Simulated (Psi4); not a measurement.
Someone meant to run MP2/STO-3G (Psi4 1.11) on H$_{2}$ClSi, charge +1, singlet, geometry from GFN2-xTB (a state made from the parent by changing its charge).

Input for Psi4:
```
memory 2 GB

molecule mol {
1 1
  Si   -0.942696    0.010125   -0.027079
  Cl    0.980993   -0.010537    0.028179
  H    -1.725989    1.238659   -0.066547
  H    -1.753149   -1.201289   -0.033390
}

set basis sto-3g
set reference rhf
set maxiter 2

energy('mp2')
print_variables()
```

What the program printed (banner, timings and long lists left out):

```
   -------------------------
     A         20      20
   -------------------------
    Total      20      20
   -------------------------

  ==> Iterations <==

                           Total Energy        Delta E     RMS |[F,P]|

   @DF-RHF iter SAD:  -740.26653850835976   -7.40267e+02   0.00000e+00
   @DF-RHF iter   1:  -741.04758688446918   -7.81048e-01   1.30626e-02 DIIS/ADIIS
   @DF-RHF iter   2:  -741.11600889413126   -6.84220e-02   2.46308e-03 DIIS/ADIIS

PsiException: Could not converge SCF iterations in 2 iterations.

  Failed to converge.

Traceback (most recent call last):
  File "psi4", line 375, in <module>
  File "<string>", line 26, in <module>
  File "site-packages/psi4/driver/driver.py", line 533, in energy
  File "site-packages/psi4/driver/procrouting/proc.py", line 167, in select_mp2
  File "site-packages/psi4/driver/procrouting/proc.py", line 4366, in run_dfmp2
  File "site-packages/psi4/driver/procrouting/proc.py", line 2047, in scf_helper
  File "site-packages/psi4/driver/procrouting/scf_proc/scf_iterator.py", line 93, in scf_compute_energy
  File "site-packages/psi4/driver/procrouting/scf_proc/scf_iterator.py", line 86, in scf_compute_energy
  File "site-packages/psi4/driver/procrouting/scf_proc/scf_iterator.py", line 609, in scf_iterate

psi4.driver.p4util.exceptions.SCFConvergenceError: Could not converge SCF iterations in 2 iterations.

Printing out the relevant lines from the Psithon --> Python processed input file:
    ""","mol")
    core.IO.set_default_namespace("mol")
    core.set_global_option("BASIS", "sto-3g")
    core.set_global_option("REFERENCE", "rhf")
    core.set_global_option("MAXITER", 2)
--> energy('mp2')
    print_variables()

!-----------------------------------------------------!
!                                                     !
!  Could not converge SCF iterations in 2 iterations. !
!                                                     !
!-----------------------------------------------------!
```

**Question.** Why isn't this the intended calculation, and what should change?

**Answer.** maxiter is too small. The run doesn't converge: `Could not converge SCF iterations in 2 iterations.`. Mend: leave the default.
```diff
 set reference rhf
-set maxiter 2
```
The mended run converges to -741.16730 Eh.
